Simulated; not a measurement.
The numbers below are computed, except where a source is named.
Sn3+, 47 electrons, occupied as [Kr] 4d10 5s0.5 4f0.5 (fractional occupations, a model configuration).

Level of theory: Dirac Kohn-Sham, PBE, spin-unpolarised, spherical densities, point nucleus; open shells fill j = l - 1/2 first (a radial shooting solver on a logarithmic mesh with Libxc functionals).

Energy parts (Ry):
part                        energy
total                 -12353.23918
kinetic                13008.10137
electron-nucleus      -29877.72031
Hartree                 4845.11474
exchange-correlation    -328.73497

Orbitals (lengths in bohr, moments of r in powers of bohr; r(max) is where P^2 peaks; r(90%) holds 90 % of the orbital's charge):
orbital  occ.  eigenvalue (Ry)   r(max)  r(90%)      <r>      <r^4>
1s1/2       2        -2133.502  0.01877  0.0522  0.02905  3.406e-06
2s1/2       2        -323.9904   0.1062   0.194   0.1251  0.0005913
2p1/2       2        -302.7829  0.08180   0.173   0.1058  0.0003812
2p3/2       4        -285.8303  0.08632   0.181   0.1112  0.0004480
3s1/2       2        -64.42801   0.3077   0.499   0.3390    0.02645
3p1/2       2        -55.81478   0.2941   0.497   0.3299    0.02567
3p3/2       4        -52.71887   0.3044   0.512   0.3411    0.02914
3d3/2       4        -37.50103   0.2494   0.493   0.3125    0.02491
3d5/2       6        -36.86201   0.2523   0.498   0.3161    0.02592
4s1/2       2        -12.17943   0.7459    1.18   0.8181     0.8532
4p1/2       2         -9.31468   0.7719    1.27   0.8644      1.124
4p3/2       4         -8.75725   0.7965    1.31   0.8936      1.286
4d3/2       4         -4.26002   0.8798    1.65    1.069      3.203
4d5/2       6         -4.18149   0.8891    1.67    1.082      3.362
4f5/2     0.5         -0.82765    3.482    6.07    3.935      544.0
4f7/2       0         -0.82736    3.485    6.08    3.938      545.3
5s1/2     0.5         -2.75811    1.880    3.02    2.101      35.93

The highest occupied level is 4f5/2 at -11.261 eV. The density falls to 0.001 e/bohr^3 at r = 3.63 bohr. Summed over all electrons, <r^2> = 34.41 bohr^2, which gives a Langevin (diamagnetic) susceptibility term of -27.3 x 10^-6 cm^3/mol.

Timing: the calculation behind this took 0.13 s on one thread (processor not recorded).
